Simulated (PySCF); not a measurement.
C₄H₁₁AlO, singlet, at a GFN2-xTB geometry (such geometries of metal compounds can be far from the true shape).

The PySCF input:
```python
from pyscf import gto, scf, mcscf
import numpy

mol = gto.Mole()
mol.atom = '''
    Al   -0.627700    0.672687   -0.018760
    H    -1.589989    1.767539    0.462321
    C    -0.529838    0.216930   -1.971634
    C    -1.513698    1.102837   -2.746417
    H    -0.766526   -0.838855   -2.164997
    H     0.480345    0.356761   -2.381597
    H    -1.273222    2.156155   -2.606108
    H    -2.530919    0.951244   -2.386864
    H    -1.493474    0.887237   -3.815354
    O     0.246943   -0.024593    1.188092
    C     1.021392   -0.666432    2.158504
    C     1.872665   -1.770165    1.543245
    H     1.667796    0.075993    2.642195
    H     0.354379   -1.091107    2.918525
    H     2.535951   -1.348319    0.791728
    H     2.465818   -2.257442    2.312743
    H     1.231276   -2.506411    1.064370
'''
mol.basis = 'sto-3g'
mol.charge = 0
mol.spin = 0
mol.verbose = 4
mol.build()

mf = scf.RHF(mol)
mf.kernel()
mc = mcscf.CASSCF(mf, 3, 4)
mc.fix_spin_(ss=0.0)
mc.kernel()
occ = numpy.linalg.eigvalsh(mc.fcisolver.make_rdm1(mc.ci, mc.ncas, mc.nelecas))[::-1]
ss = mc.fcisolver.spin_square(mc.ci, mc.ncas, mc.nelecas)[0]
print('natural occupations', occ.round(4), ' <S^2>', round(ss, 4))
```

**Question.** Predict the total energy from CASSCF(4,3)/STO-3G in PySCF.

**Answer.** -468.9455 Eh

**Question.** Give the SCF-reference Mulliken (on the basis functions themselves) charges in atom order at the level CASSCF(4,3)/STO-3G.

**Answer.** Al1 1.05, H2 -0.28, C3 -0.32, C4 -0.18, H5 0.02, H6 0.02, H7 0.04, H8 0.04, H9 0.05, O10 -0.56, C11 0.05, C12 -0.19, H13 0.04, H14 0.04, H15 0.06, H16 0.06, H17 0.06

**Question.** What is the computed SCF-reference dipole moment (CASSCF(4,3)/STO-3G)?

**Answer.** 0.60 D

**Question.** Estimate the natural occupations of the active orbitals that CASSCF(4,3)/STO-3G returns for this input.

**Answer.** 2.00, 1.98, 0.02

**Question.** Predict the SCF-reference HOMO-LUMO gap from CASSCF(4,3)/STO-3G.

**Answer.** 16.84 eV

**Question.** Estimate the number of basis functions that CASSCF(4,3)/STO-3G returns for this input.

**Answer.** 45
